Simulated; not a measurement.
All-electron atom: Ca4+ in [Ne] 3s2 3p4. Calculated with a radial shooting solver on a logarithmic mesh with Libxc functionals: scalar-relativistic Kohn-Sham, Wu-Cohen GGA, spin-polarised, spherical densities, point nucleus; open shells are filled with parallel spins first.

X-ray form factor f0, the Fourier transform of the density (f0(0) = 16):

sin(theta)/lambda (1/angstrom),f0 (electrons)
0.05,15.816
0.1,15.291
0.15,14.494
0.2,13.521
0.25,12.476
0.3,11.446
0.4,9.656
0.5,8.350
0.6,7.444
0.8,6.211
1,5.171
1.25,3.976
1.5,3.020
2,1.906

Run time: the calculation behind this needed 0.14 s of wall time on one thread (processor not recorded).
